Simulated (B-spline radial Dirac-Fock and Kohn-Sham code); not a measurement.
**Dipole and non-dipole photoemission parameters of Ac 3d3/2**

System: the Ac atom, [Rn] 6d1 7s2; threshold 3370.0 eV (tabulated edge). Level of theory: Dirac-Hartree-Slater photoionisation with a Latter tail; cross sections with all multipoles, angular parameters from the dipole term and its interference with E2; a B-spline atomic structure program.

The run's input, task.json:

```json
{"items": [{
  "Z": 89,
  "q": 0,
  "cfg": [[1, 0, 2], [2, 0, 2], [2, 1, 6], [3, 0, 2], [3, 1, 6], [3, 2, 10], [4, 0, 2], [4, 1, 6], [4, 2, 10], [4, 3, 14], [5, 0, 2], [5, 1, 6], [5, 2, 10], [6, 0, 2], [6, 1, 6], [6, 2, 1], [7, 0, 2]],
  "A": 227,
  "rrms": 5.6697,
  "do": "xps",
  "hv": [59.9, 60, 85.3, 98.2, 117.0, 150, 319.0, 355.0, 405.0, 523.0, 582.0, 659.0, 668.0, 684.0, 800, 1150.0, 1253.6, 1430.0, 1486.9, 2000, 2430.0, 2710.0, 2720.0, 3520.0, 4090.0, 5414.7, 5980.0, 6340.0, 7140.0, 15000],
  "edges": {"K": 106755.0, "L1": 19840.0, "L2": 19083.0, "L3": 15871.0, "M1": 5002.0, "M2": 4656.0, "M3": 3909.0, "M4": 3370.0, "M5": 3219.0, "N1": 1269.0, "N2": 1080.0, "N3": 890.0, "N4": 675.0, "N5": 639.0, "N6": 319.0, "N7": 319.0, "O1": 272.0, "O2": 215.0, "O3": 167.0, "O4": 80.0, "O5": 80.0}
}]}
```

Run with: `python xray2_run.py task.json out`

```
hν (eV)  σ (kb)      β       γ       δ
   3520     187  0.350  -0.118  -0.021
   4090     126  0.744  -0.306  -0.017
 5414.7    58.1  1.128  -0.091   0.062
   5980       ?      ?       ?       ?
   6340    36.7  1.229   0.152   0.090
   7140    25.7  1.275   0.358   0.106
  15000    2.40  1.264   1.795   0.206
```

Q: Give the values at 5980 eV.

A: σ = 43.6 kb, β = 1.198, γ = 0.057, δ = 0.080.

Values without a named source are computed, but for edge energies of neutral atoms, which are taken from tables.
